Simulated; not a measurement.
Computed with an electronic-structure code on PBE0-D4/def2-TZVP structures; ΔE is electronic, products minus reactants. CCSD(T)/CBS is the MP2 limit (def2-TZVPP, def2-QZVPP) plus CCSD(T) − MP2 in def2-TZVPP, frozen cores. Functionals use def2-TZVPP. B3LYP here is the variant with VWN-RPA as its local correlation; programs differ in this. For Ge outer-core shells are correlated without core-valence functions, which leaves a few kJ/mol of doubt a bond. Scalar relativity is left out up to krypton. Each species was taken in one conformer, which may not be the lowest.

Consider the redistribution: `Cl[SiH2][CH2][GeH3]` + `CS[Si](F)(F)Cl` → `F[Si](F)(Cl)S[SiH2]Cl` + `C[CH2][GeH3]`.

| level | ΔE (kJ/mol) | difference from CCSD(T)/CBS |
| --- | --- | --- |
| PBE-D4 | -54.2 | -1.8 |
| r2SCAN-D4 | -53.4 | -1.0 |
| PBE0-D4 | -54.7 | -2.3 |
| B3LYP-D4 | -54.3 | -1.9 |
| ωB97X-V | -51.4 | 1.0 |
| ωB97M-V | -52.0 | 0.4 |
| B2PLYP | -49.9 | 2.5 |
| PBE | -50.2 | 2.2 |
| r2SCAN | -52.4 | 0.0 |
| PBE0 | -50.9 | 1.5 |
| B3LYP | -47.7 | 4.7 |
| HF/def2-TZVPP | -47.7 | 4.7 |
| MP2/def2-TZVPP | -54.1 | -1.7 |
| SCS-MP2/def2-TZVPP | -51.7 | 0.7 |
| CCSD/def2-TZVPP | -50.3 | 2.1 |
| CCSD(T)/def2-TZVPP | -50.8 | 1.6 |
| HF/def2-QZVPP | -47.3 | 5.1 |
| MP2/def2-QZVPP | -54.9 | -2.5 |
| SCS-MP2/def2-QZVPP | -52.3 | 0.1 |
| HF/CBS(def2) | -47.2 | 5.2 |
| MP2/CBS(def2) | -55.7 | -3.3 |
| CCSD/CBS(def2) | -51.9 | 0.5 |
| CCSD(T)/CBS | -52.4 | 0 |

Largest T1 diagnostic among the species: 0.011.

In def2-TZVPP, CCSD(T) changes the Hartree–Fock value by −3.1 kJ/mol (the triples alone add −0.5 kJ/mol) and MP2 changes it by −6.4 kJ/mol. The D4 term adds −6.7 kJ/mol with B3LYP and −3.8 kJ/mol with PBE0; it sums over pairs of atoms, weighted by their polarisabilities, and B3LYP, whose exchange is more repulsive, gets the larger term.

CCSD(T)/CBS has its own doubt, a few kJ/mol and more with outer-core shells, so smaller differences from it don't rank the levels.

Wall times of runs on species here (9 to 11 atoms): PBE-D4/def2-TZVPP single point (4 runs), 1.6 to 6.5 s each on 2 to 4 threads, plus one NVIDIA H100 GPU for one of the runs; B97M-V/def2-TZVPP single point (3 runs), 4.5 to 13 s each on 4 threads; MP2/def2-QZVPP single point (3 runs), 12 to 24 s each on 2 to 4 threads, plus one NVIDIA H100 GPU for one of the runs; PBE0-D4/def2-TZVP vibrational analysis (3 runs), 94 s to 2.7 min each on 4 threads. They ran on various AMD EPYC, Arm Neoverse and Intel Xeon processors. The hosts and some GPUs were shared, and the program was a development build.
